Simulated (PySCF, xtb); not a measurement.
C3H7ClSi, SMILES C[SiH2]/C=C/Cl. One conformer was computed; it need not be the lowest.

Harmonic wavenumbers (cm⁻¹) from xtb with GFN2-xTB at its own minimum, in rising order: 41, 106, 119, 185, 231, 311, 459, 567, 668, 700, 739, 758, 775, 784, 827, 848, 992, 1175, 1257, 1370, 1482, 1485, 1632, 2217, 2237, 3034, 3036, 3045, 3055, 3076.

Question: What does PBE-D3(BJ)/def2-SVP in PySCF 2.14.0 give at its own minimum? (An estimate is asked for; the answer gives what the named calculation found.)

Answer: 70, 121, 144, 197, 250, 322, 473, 627, 662, 702, 766, 777, 804, 857, 875, 907, 940, 1130, 1214, 1252, 1383, 1385, 1592, 2145, 2153, 2978, 3078, 3083, 3086, 3116. Paired by order, the mean absolute difference is 44 cm⁻¹ and the zero-point energies are 53.2 and 53.0 kcal/mol.
